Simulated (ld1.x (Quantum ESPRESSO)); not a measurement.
## Plane-wave convergence, RRKJ potential for chromium (Cr)

Cr, norm-conserving RRKJ (Kleinman–Bylander form), made with ld1.x (Quantum ESPRESSO) 7.5 (PBE, scalar-relativistic). Core [Ar], reference 3d5 4s1 4p0. Waves: 4s (bound): rc 2.75 bohr; 4p (bound, empty): rc 4.20 bohr; 3d (bound): rc 1.70 bohr. Local part: the d channel. Core correction: none. rho0 = 0.001.

The pseudo-atom Hamiltonian at the reference potential is diagonalised in spherical Bessel functions j_l(qr) that vanish at 20 bohr, with q² up to the cutoff. All-electron valence levels (Ry): 4s -0.2945, 4p -0.0727, 3d -0.2141.

Question: How do the lowest levels (Ry) of each channel move with the cutoff, and are there ghosts?

Answer:

```json
{"cutoff (Ry)": "8", "s #1": "-3.0366", "s #2": "-0.2901", "s #3": "0.0049", "p #1": "-0.0726", "p #2": "0.0492", "p #3": "0.1696", "d #1": "0.0493", "d #2": "0.1303", "f #1": "0.1056", "f #2": "0.2273", "Σ f·Δε (mRy)": "1321.7"}
{"cutoff (Ry)": "15", "s #1": "-7.5355", "s #2": "-0.2935", "s #3": "0.0048", "p #1": "-0.3982", "p #2": "-0.0726", "p #3": "0.0493", "d #1": "0.0488", "d #2": "0.1280", "f #1": "0.1056", "f #2": "0.2273", "Σ f·Δε (mRy)": "1315.5"}
{"cutoff (Ry)": "21", "s #1": "-9.8342", "s #2": "-0.2945", "s #3": "0.0047", "p #1": "-1.7124", "p #2": "-0.0726", "p #3": "0.0492", "d #1": "0.0478", "d #2": "0.1238", "f #1": "0.1056", "f #2": "0.2273", "Σ f·Δε (mRy)": "1309.6"}
{"cutoff (Ry)": "35", "s #1": "-11.3760", "s #2": "-0.2945", "s #3": "0.0047", "p #1": "-3.6587", "p #2": "-0.0726", "p #3": "0.0492", "d #1": "0.0298", "d #2": "0.0801", "f #1": "0.1056", "f #2": "0.2273", "Σ f·Δε (mRy)": "1219.6"}
{"cutoff (Ry)": "50", "s #1": "-11.7470", "s #2": "-0.2945", "s #3": "0.0047", "p #1": "-4.2248", "p #2": "-0.0726", "p #3": "0.0492", "d #1": "-0.1468", "d #2": "0.0556", "f #1": "0.1056", "f #2": "0.2273", "Σ f·Δε (mRy)": "336.5"}
{"cutoff (Ry)": "70", "s #1": "-11.7739", "s #2": "-0.2945", "s #3": "0.0047", "p #1": "-4.3607", "p #2": "-0.0726", "p #3": "0.0492", "d #1": "-0.2095", "d #2": "0.0546", "f #1": "0.1056", "f #2": "0.2273", "Σ f·Δε (mRy)": "23.2"}
{"cutoff (Ry)": "90", "s #1": "-11.7749", "s #2": "-0.2945", "s #3": "0.0047", "p #1": "-4.3667", "p #2": "-0.0726", "p #3": "0.0492", "d #1": "-0.2139", "d #2": "0.0545", "f #1": "0.1056", "f #2": "0.2273", "Σ f·Δε (mRy)": "1.0"}
{"cutoff (Ry)": "120", "s #1": "-11.7764", "s #2": "-0.2945", "s #3": "0.0047", "p #1": "-4.3675", "p #2": "-0.0726", "p #3": "0.0492", "d #1": "-0.2140", "d #2": "0.0545", "f #1": "0.1056", "f #2": "0.2273", "Σ f·Δε (mRy)": "0.6"}
{"cutoff (Ry)": "400", "s #1": "-11.7768", "s #2": "-0.2945", "s #3": "0.0047", "p #1": "-4.3679", "p #2": "-0.0726", "p #3": "0.0492", "d #1": "-0.2141", "d #2": "0.0545", "f #1": "0.1056", "f #2": "0.2273", "Σ f·Δε (mRy)": "0.0"}
```

Result: ghost states, extra bound levels that the all-electron valence spectrum of the same l lacks: s at -160.2 eV, p at -59.4 eV (a true bound ghost makes a file unfit for plane-wave use); 10 mRy is reached at 80 Ry and 1 mRy at 100 Ry.

Its largest configuration-test error is -699 meV.

The run behind this took 1.8 s on one thread (processor not recorded).
